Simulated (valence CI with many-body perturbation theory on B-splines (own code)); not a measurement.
# Cm XXIII: E2, M1 decay

Method: valence CI with perturbative core correlation (CI+MBPT): six valence electrons over a frozen Dirac-Fock core [Xe] 4f14, a basis of 7 s, 7 p, 8 d, 6 f, 4 g, 1 h functions for each j, with the one-electron correlation potential Σ1, the two-electron term Σ2, the three-electron term Σ3, Breit, model QED; selected CI, second order for the rest, scaled by the run's own slope (own B-spline code, finite nucleus).

No measured spectrum was set against this ion. As an estimate, terms of the open shell hold to 2 to 4 % of their energy, and close levels can change places. Not all symmetries were solved, so the list stops early. Among the levels kept, up to 560 cm⁻¹ of a level comes from second order outside the variational space, and about a tenth of that is noise between levels of different J, which matters for small intervals. Only levels of the ground parity were solved; by the run's estimate the other parity begins above the list, which can be wrong where configurations are misplaced.

Lines 1 to 7 of 7 in falling wavelength, among levels below 13.960 eV, chosen from the decays that carry over 1 % of a level's rate. Wavelengths and rates use the calculated energies, so an error of 2000 cm⁻¹ moves a line at 7559 Å by 15 % and its rate by three times that or more. Electric multipoles are in the length gauge, E1 and E2 with the static RPA response of the core. S is in atomic units (e²a₀⁴ for E2 and M2, e²a₀⁶ for E3), for M1 in squared Bohr magnetons. Weak lines are less certain than strong ones. Lines between different terms over intervals too small for the method are left out, as are lines whose strength nearly cancels.

Levels are named by their leading jj configuration (3d3/2^4 stands for four electrons in 3d with j = 3/2), which in mixed levels can hold well under half, so a name can repeat and another be missing.

```
λ vac (Å)                  Upper                  Lower  Type   A (s⁻¹)  S (a.u.)
     7559  (5d3/2^4 5d5/2^2) J=2  (5d3/2^4 5d5/2^2) J=4    E2  2.27e-03  2.51e-01
     3156  (5d3/2^4 5d5/2^2) J=0  (5d3/2^4 5d5/2^2) J=2    E2  6.48e-01  1.81e-01
     1775  (5d3/2^3 5d5/2^3) J=1  (5d3/2^4 5d5/2^2) J=0    M1  2.04e+03  1.27e+00
     1263  (5d3/2^3 5d5/2^3) J=3  (5d3/2^4 5d5/2^2) J=2    M1  5.10e+03  2.67e+00
     1136  (5d3/2^3 5d5/2^3) J=1  (5d3/2^4 5d5/2^2) J=2    M1  2.13e+04  3.47e+00
     1082  (5d3/2^3 5d5/2^3) J=3  (5d3/2^4 5d5/2^2) J=4    M1  1.59e+04  5.23e+00
     1032  (5d3/2^3 5d5/2^3) J=4  (5d3/2^4 5d5/2^2) J=4    M1  2.01e+04  7.38e+00
```

Run time: the calculation behind this needed 38 min of wall time on one thread of Intel Xeon at 2.3 GHz. The host was shared with other jobs, which can slow a run.
